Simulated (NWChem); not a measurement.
Species: C4H10As, doublet; SMILES CC(C)(C)[AsH]

```xyz
15

C      0.7115    -1.3123     1.2622
C     -0.0090    -0.8171     0.0000
C      0.7115    -1.3123    -1.2622
C     -1.4729    -1.2836     0.0000
As    -0.0299     1.2123     0.0000
H      0.7069    -2.4258     1.2898
H      0.2166    -0.9551     2.1886
H      1.7693    -0.9811     1.2895
H      0.2166    -0.9551    -2.1886
H      0.7069    -2.4258    -1.2898
H      1.7693    -0.9811    -1.2895
H     -2.0193    -0.9257    -0.8969
H     -2.0193    -0.9257     0.8969
H     -1.5214    -2.3948     0.0000
H      1.5151     1.3170     0.0000
```
Atoms are numbered in this order, from 1.

All runs: NWChem. Pople sets run with spherical d functions. Spin-unrestricted. Structure relaxed at the PBE-D3(BJ)/def2-SVP, spin-unrestricted level. Not confirmed as a minimum by frequencies. No stability test was run on the SCF state.

Question: Taking PBE/6-311G** as the yardstick, which of these has the fewest basis functions while keeping “highest occupied level (eV)” within 0.2 eV of it: PBE/STO-3G; PBE/6-31G*; PBE/3-21G?

Answer: PBE/6-31G*.
```json
[
 {"level": "PBE/STO-3G", "basis functions": "48", "highest occupied level (eV)": "-2.30", "relative time (rough)": "1"},
 {"level": "PBE/3-21G", "basis functions": "78", "highest occupied level (eV)": "-4.81", "relative time (rough)": "2"},
 {"level": "PBE/6-31G*", "basis functions": "108", "highest occupied level (eV)": "-4.97", "relative time (rough)": "4"},
 {"level": "PBE/6-311G**", "basis functions": "176", "highest occupied level (eV)": "-5.09", "relative time (rough)": "4"}
]
```

The yardstick is one finite set, not the basis-set limit.
